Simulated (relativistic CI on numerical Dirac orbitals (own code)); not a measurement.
Db⁵⁰⁺: computed level list

Calculated at this level of theory: Dirac-Coulomb-Breit CI, separate exchange-only KLI orbitals for each configuration, a model potential for QED, unscaled Slater integrals (own radial code, finite nucleus).

Configuration list (outside the closed core [Ar] 3d10): 4s²4p⁶4d¹⁰4f⁹, 4s²4p⁶4d⁹4f¹⁰, 4s²4p⁵4d¹⁰4f¹⁰, 4s²4p⁶4d¹⁰4f⁷5s², 4s4p⁶4d¹⁰4f¹⁰, 4p⁶4d¹⁰4f¹¹, 4p⁶4d¹⁰4f¹⁰5s, 4p⁶4d¹⁰4f⁹5s². Levels of other configurations are missing.

| No. | Configuration | Term | J | E (eV) | % | Lifetime (s) | jj configuration (%) |
| --- | --- | --- | --- | --- | --- | --- | --- |
| 41 | 4s²4p⁶4d¹⁰4f⁹ | ⁶H° | 11/2 | 52.1586 | 49 | 2.05e-06 | 4f5/2^4 4f7/2^5 (84) |
| 42 | 4s²4p⁶4d¹⁰4f⁹ | ²I° | 11/2 | 53.6075 | 28 | 2.14e-05 | 4f5/2^5 4f7/2^4 (82) |
| 43 | 4s²4p⁶4d¹⁰4f⁹ | ⁶F° | 9/2 | 53.8919 | 37 | 2.23e-06 | 4f5/2^4 4f7/2^5 (94) |
| 44 | 4s²4p⁶4d¹⁰4f⁹ | ⁴M° | 15/2 | 54.7143 | 25 | 2.25e-06 | 4f5/2^4 4f7/2^5 (95) |
| 45 | 4s²4p⁶4d¹⁰4f⁹ | ⁶F° | 3/2 | 54.7514 | 25 | 7.08e-06 | 4f5/2^5 4f7/2^4 (61) |
| 46 | 4s²4p⁶4d¹⁰4f⁹ | ²I° | 13/2 | 55.2534 | 44 | 4.13e-05 | 4f5/2^5 4f7/2^4 (94) |
| 47 | 4s²4p⁶4d¹⁰4f⁹ | ⁶F° | 7/2 | 55.6464 | 31 | 1.98e-06 | 4f5/2^4 4f7/2^5 (92) |
| 48 | 4s²4p⁶4d¹⁰4f⁹ | ⁶H° | 13/2 | 55.7922 | 31 | 2.39e-06 | 4f5/2^4 4f7/2^5 (90) |
| 49 | 4s²4p⁶4d¹⁰4f⁹ | ⁴F° | 5/2 | 56.8766 | 25 | 2.04e-06 | 4f5/2^4 4f7/2^5 (88) |
| 50 | 4s²4p⁶4d¹⁰4f⁹ | ⁴K° | 17/2 | 56.9893 | 43 | 3.88e-06 | 4f5/2^4 4f7/2^5 (99) |
| 51 | 4s²4p⁶4d¹⁰4f⁹ | ⁴M° | 19/2 | 57.2644 | 70 | 4.57e-06 | 4f5/2^4 4f7/2^5 (99) |
| 52 | 4s²4p⁶4d¹⁰4f⁹ | ²P° | 1/2 | 57.5060 | 48 | 2.84e-05 | 4f5/2^5 4f7/2^4 (82) |
| 53 | 4s²4p⁶4d¹⁰4f⁹ | ²P° | 3/2 | 57.7766 | 30 | 3.05e-06 | 4f5/2^4 4f7/2^5 (70) |
| 54 | 4s²4p⁶4d¹⁰4f⁹ | ²G° | 7/2 | 58.8342 | 41 | 1.81e-05 | 4f5/2^5 4f7/2^4 (73) |
| 55 | 4s²4p⁶4d¹⁰4f⁹ | ²H° | 9/2 | 59.8317 | 45 | 2.37e-05 | 4f5/2^5 4f7/2^4 (83) |
| 56 | 4s²4p⁶4d¹⁰4f⁹ | ⁴P° | 1/2 | 59.8686 | 66 | 3.06e-06 | 4f5/2^4 4f7/2^5 (89) |
| 57 | 4s²4p⁶4d¹⁰4f⁹ | ²O° | 21/2 | 60.0662 | 42 | 6.01e-06 | 4f5/2^4 4f7/2^5 (97) |
| 58 | 4s²4p⁶4d¹⁰4f⁹ | ⁴K° | 15/2 | 60.3711 | 41 | 3.70e-06 | 4f5/2^4 4f7/2^5 (96) |
| 59 | 4s²4p⁶4d¹⁰4f⁹ | ⁶P° | 7/2 | 60.5360 | 32 | 3.99e-06 | 4f5/2^4 4f7/2^5 (89) |
| 60 | 4s²4p⁶4d¹⁰4f⁹ | ²M° | 19/2 | 60.6388 | 34 | 5.45e-06 | 4f5/2^4 4f7/2^5 (99) |
| 61 | 4s²4p⁶4d¹⁰4f⁹ | ⁴G° | 11/2 | 60.7053 | 23 | 2.83e-06 | 4f5/2^4 4f7/2^5 (89) |
| 62 | 4s²4p⁶4d¹⁰4f⁹ | ⁶P° | 5/2 | 60.7972 | 24 | 2.60e-06 | 4f5/2^4 4f7/2^5 (88) |
| 63 | 4s²4p⁶4d¹⁰4f⁹ | ⁴I° | 13/2 | 61.2573 | 26 | 3.86e-06 | 4f5/2^4 4f7/2^5 (95) |
| 64 | 4s²4p⁶4d¹⁰4f⁹ | ⁴I° | 9/2 | 61.5150 | 29 | 3.31e-06 | 4f5/2^4 4f7/2^5 (88) |
| 65 | 4s²4p⁶4d¹⁰4f⁹ | ²L° | 17/2 | 63.1538 | 46 | 8.46e-06 | 4f5/2^4 4f7/2^5 (95) |
| 66 | 4s²4p⁶4d¹⁰4f⁹ | ⁶P° | 3/2 | 63.2574 | 42 | 2.90e-06 | 4f5/2^4 4f7/2^5 (97) |
| 67 | 4s²4p⁶4d¹⁰4f⁹ | ⁴K° | 11/2 | 63.3350 | 24 | 3.22e-06 | 4f5/2^4 4f7/2^5 (95) |
| 68 | 4s²4p⁶4d¹⁰4f⁹ | ⁴G° | 5/2 | 63.6800 | 42 | 4.11e-06 | 4f5/2^4 4f7/2^5 (94) |
| 69 | 4s²4p⁶4d¹⁰4f⁹ | ⁴F° | 9/2 | 63.8896 | 31 | 4.43e-06 | 4f5/2^4 4f7/2^5 (94) |
| 70 | 4s²4p⁶4d¹⁰4f⁹ | ⁴H° | 7/2 | 64.0483 | 39 | 3.52e-06 | 4f5/2^4 4f7/2^5 (88) |
| 71 | 4s²4p⁶4d¹⁰4f⁹ | ²O° | 23/2 | 64.2054 | 100 | 5.07e-05 | 4f5/2^4 4f7/2^5 (100) |
| 72 | 4s²4p⁶4d¹⁰4f⁹ | ⁴I° | 11/2 | 64.3202 | 29 | 4.85e-06 | 4f5/2^4 4f7/2^5 (93) |
| 73 | 4s²4p⁶4d¹⁰4f⁹ | ²L° | 15/2 | 64.5142 | 28 | 5.21e-06 | 4f5/2^4 4f7/2^5 (96) |
| 74 | 4s²4p⁶4d¹⁰4f⁹ | ⁴I° | 11/2 | 67.6502 | 31 | 3.18e-06 | 4f5/2^4 4f7/2^5 (95) |
| 75 | 4s²4p⁶4d¹⁰4f⁹ | ²I° | 13/2 | 67.9744 | 30 | 6.31e-06 | 4f5/2^4 4f7/2^5 (94) |
| 76 | 4s²4p⁶4d¹⁰4f⁹ | ²G° | 9/2 | 68.1153 | 28 | 3.19e-06 | 4f5/2^4 4f7/2^5 (93) |
| 77 | 4s²4p⁶4d¹⁰4f⁹ | ²F° | 7/2 | 68.1260 | 37 | 4.15e-06 | 4f5/2^4 4f7/2^5 (91) |
| 78 | 4s²4p⁶4d¹⁰4f⁹ | ⁴F° | 5/2 | 68.1751 | 24 | 3.13e-06 | 4f5/2^4 4f7/2^5 (95) |
| 79 | 4s²4p⁶4d¹⁰4f⁹ | ⁴H° | 13/2 | 68.2115 | 44 | 5.61e-06 | 4f5/2^4 4f7/2^5 (93) |
| 80 | 4s²4p⁶4d¹⁰4f⁹ | ²K° | 15/2 | 68.3591 | 29 | 7.20e-06 | 4f5/2^4 4f7/2^5 (94) |
| 81 | 4s²4p⁶4d¹⁰4f⁹ | ²L° | 17/2 | 68.4640 | 47 | 1.40e-05 | 4f5/2^4 4f7/2^5 (94) |
| 82 | 4s²4p⁶4d¹⁰4f⁹ | ²P° | 3/2 | 69.1841 | 37 | 3.77e-06 | 4f5/2^4 4f7/2^5 (96) |
| 83 | 4s²4p⁶4d¹⁰4f⁹ | ²G° | 7/2 | 69.7211 | 44 | 9.03e-06 | 4f5/2^4 4f7/2^5 (86) |
| 84 | 4s²4p⁶4d¹⁰4f⁹ | ²I° | 11/2 | 69.9284 | 37 | 9.38e-06 | 4f5/2^4 4f7/2^5 (91) |
| 85 | 4s²4p⁶4d¹⁰4f⁹ | ⁴H° | 9/2 | 70.3767 | 31 | 3.74e-06 | 4f5/2^4 4f7/2^5 (83) |

Energies count from the lowest computed level; ° marks odd parity; lifetimes are radiative, by E1, M1, E2, M2 decay to levels of this space only. Filled j subshells are mostly left out of the jj labels.

The mean weight of the leading LS term, summed over parents, in these 45 levels is 38 %, and that of the leading jj configuration (from the same eigenvectors) 90 %, so jj coupling describes them better and the LS labels are nominal.

At this charge energies of transitions that change n are usually good to better than 1 %, and those within a shell (Δn = 0) to a few per cent.

LS names give the leading component of a level, which can be under half, so a name can repeat, a term be missing and a line seem to break the LS rules.

Timing: the calculation behind this took 1.7 s on one thread (processor not recorded).
